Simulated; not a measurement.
An input meant for [AuF4]- (AuF₄⁻) (charge -1, singlet).

```yaml
crystal:
  periodic: [false, false, false]
  atoms:
    - {symbol: Au, position_ang: [-0.000002, -0.000003, -0.000030]}
    - {symbol: F, position_ang: [1.933276, -0.027055, 0.004808]}
    - {symbol: F, position_ang: [0.027037, 1.933264, 0.008255]}
    - {symbol: F, position_ang: [-1.933280, 0.027054, -0.004792]}
    - {symbol: F, position_ang: [-0.027031, -1.933269, -0.008242]}
basis:
  gaussian: {orbitals: ANO-RCC-VTZP}
total_charge: -1
hamiltonian: {xc: {name: wB97X-D}}
scf: {omitted_lower_state_checks: [starts]}
output: {forces: true}
```

```sh
$ dft run in.yaml --threads 2 --pin off --events-out ev --progress --plain --max-ram 4352MiB
```

Shortened log:

```
Error: YAML parse error: error: line 12 column 19: hamiltonian.xc: no functional is named "wB97X-D"; the names, which are not case-sensitive, are SVWN5, SPW92, PBE, PBE0, PBEsol, revPBE, revPBE0, RPBE, rPW86-PBE, HSE06, wPBEh, LC-wPBE, HISS, HF, BLYP, B3LYP, B3LYP5, BHLYP, CAM-B3LYP, r2SCAN, r2SCANh, r2SCAN0, r2SCAN50, B97, wB97, wB97X, wB97X-V, B97M-V, wB97M-V, B2PLYP, B2GP-PLYP, PBE0-DH, PBE-QIDH
  --> <input>:12:19
   |
10 |   gaussian: {orbitals: ANO-RCC-VTZP}
11 | total_charge: -1
12 | hamiltonian: {xc: {name: wB97X-D}}
   |                   ^ hamiltonian.xc: no functional is named "wB97X-D"; the names, which are not case-sensitive, are SVWN5, SPW92, PBE, PBE0, PBEsol, revPBE, revPBE0, RPBE, rPW86-PBE, HSE06, wPBEh, LC-wPBE, HISS, HF, BLYP, B3LYP, B3LYP5, BHLYP, CAM-B3LYP, r2SCAN, r2SCANh, r2SCAN0, r2SCAN50, B97, wB97, wB97X, wB97X-V, B97M-V, wB97M-V, B2PLYP, B2GP-PLYP, PBE0-DH, PBE-QIDH
13 | scf: {omitted_lower_state_checks: [starts]}
14 | output: {forces: true}
   |
```

(1) What is wrong with this run?

Results:

(1) The method's name isn't one that the program takes here. The program refused the input.

The calculation behind this (5 atoms in its input) lasted 0.05 s of wall time on 2 threads of Arm Neoverse V1. The host was shared, so the time is rough. The program was a development build.
